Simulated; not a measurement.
Input:

Input:
```yaml
crystal:
  periodic: [false, false, false]
  atoms:
    - {symbol: N, position_ang: [0.00007313, -0.00010792, -0.00010507]}
    - {symbol: H, position_ang: [-1.03586074, -0.03574813, -0.12961841]}
    - {symbol: H, position_ang: [0.34283562, 0.96634077, -0.19933786]}
    - {symbol: H, position_ang: [0.23698021, -0.25757015, 0.98416682]}
    - {symbol: H, position_ang: [0.45631917, -0.67342724, -0.65560459]}
    - {symbol: N, position_ang: [0.96858069, 2.73109356, -0.56293581]}
    - {symbol: H, position_ang: [0.71457047, 3.04712045, -1.49429092]}
    - {symbol: H, position_ang: [0.59163792, 3.41594828, 0.08568238]}
    - {symbol: H, position_ang: [1.97993916, 2.80277212, -0.50098317]}
    - {symbol: N, position_ang: [-2.92743349, -0.10064377, -0.36595258]}
    - {symbol: H, position_ang: [-3.41279127, 0.57692670, 0.21468800]}
    - {symbol: H, position_ang: [-3.20382648, 0.09173662, -1.32429417]}
    - {symbol: H, position_ang: [-3.31531165, -1.00982839, -0.13196456]}
    - {symbol: N, position_ang: [0.66940948, -0.72751359, 2.78146225]}
    - {symbol: H, position_ang: [1.66480273, -0.65605171, 2.97094049]}
    - {symbol: H, position_ang: [0.20427179, -0.13093043, 3.45936553]}
    - {symbol: H, position_ang: [0.40175688, -1.68122411, 3.00645168]}
    - {symbol: N, position_ang: [1.28938703, -1.90285312, -1.85249299]}
    - {symbol: H, position_ang: [2.28009288, -2.01835318, -1.66018311]}
    - {symbol: H, position_ang: [0.87711562, -2.82989833, -1.80308754]}
    - {symbol: H, position_ang: [1.21734980, -1.60763933, -2.82176121]}
basis:
  gaussian:
    orbitals: def2-TZVPD
hamiltonian:
  xc: {name: B2PLYP}
total_charge: 1
magnetization: {spin_polarized: true, initial_magnetization: 2}
correlation: {electrons: outside_noble_gas}
```

Question: Which total energy does the run end on?

Answer: -282.85761 Eh (B2PLYP/def2-TZVPD). The basis has 329 functions.

This state (charge 1, triplet) is run at the relaxed geometry of the species with charge 1 and multiplicity 1, and is a spin state other than that species' own.
